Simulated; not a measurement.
Total energies of C2H5GeN (`[GeH3][CH]1C=N1`).

```xyz
9

Ge    0.6377    0.6115    0.9805
C    -0.7122   -0.0625   -0.2570
C    -0.3953   -0.8462   -1.4327
N    -0.7875   -1.5888   -0.5160
H     0.1963    0.3755    2.4343
H     1.9601   -0.1254    0.7130
H     0.8365    2.1230    0.7647
H    -1.6832    0.4313   -0.2296
H    -0.0524   -0.9185   -2.4572
```

The species carries charge 0 and has multiplicity 1. Correlated methods include outer-core shells of Ge, which these sets cover unevenly. Scalar relativity is left out up to krypton. The structure was optimised at the PBE0-D4/def2-TZVP level. Basis def2-TZVPP, the Gaussian-basis code of the program.

RPA on PBE orbitals: Hartree–Fock energy of these orbitals -2208.35472 Eh, correlation -1.25053 Eh (frozen core).

```json
{"functional": "BHLYP", "energy without D4 (Eh)": "-2210.81802", "D4 term (kJ/mol)": "-20.1"}
{"functional": "PBE-QIDH", "energy without D4 (Eh)": "-2210.15378", "D4 term (kJ/mol)": "–"}
```

**Question.** Give the same for LDA (SPW92), PBE, revPBE, BLYP, r2SCAN, B97M-V, PBE0, B3LYP, r2SCANh, r2SCAN0, HSE06 (plane-wave form), CAM-B3LYP, LC-ωPBE, ωB97X-V, ωB97M-V, B2PLYP. (Best estimate.)

**Answer.** Computed: 
```tsv
functional	energy without D4 (Eh)	D4 term (kJ/mol)
LDA (SPW92)	-2206.57938	–
PBE	-2210.44163	-16.3
revPBE	-2210.73318	-50.9
BLYP	-2210.92974	-36.2
r2SCAN	-2210.83827	-3.9
B97M-V	-2210.53565	–
PBE0	-2210.50361	-13.7
B3LYP	-2210.97642	-26.4
r2SCANh	-2210.82247	-4.1
r2SCAN0	-2210.80012	-4.6
HSE06 (plane-wave form)	-2210.49649	-12.7
CAM-B3LYP	-2210.97523	-13.9
LC-ωPBE	-2210.56418	–
ωB97X-V	-2210.69760	–
ωB97M-V	-2210.75127	–
B2PLYP	-2210.44303	–
```

B3LYP takes the VWN-RPA correlation (the form of Gaussian; ORCA's B3LYP/G). HSE06 is the plane-wave form, built on full-range PBE exchange. The double hybrids freeze the cores in their second-order part.

LC-ωPBE has ω = 0.4 bohr⁻¹.

Wall times of runs on this molecule (9 atoms): LC-wPBE/def2-TZVPP single point, 3.6 s; PBE0-D4/def2-TZVPP single point, 3.9 s; wB97X-V/def2-TZVPP single point, 11 s; wB97M-V/def2-TZVPP single point, 17 s; PBE0-D4/def2-TZVP relaxation, 54 s; PBE0-D4/def2-TZVP vibrational analysis, 3 min. They ran on 2 threads of Arm Neoverse V1. The hosts were shared, so the times are rough. The program was a development build.
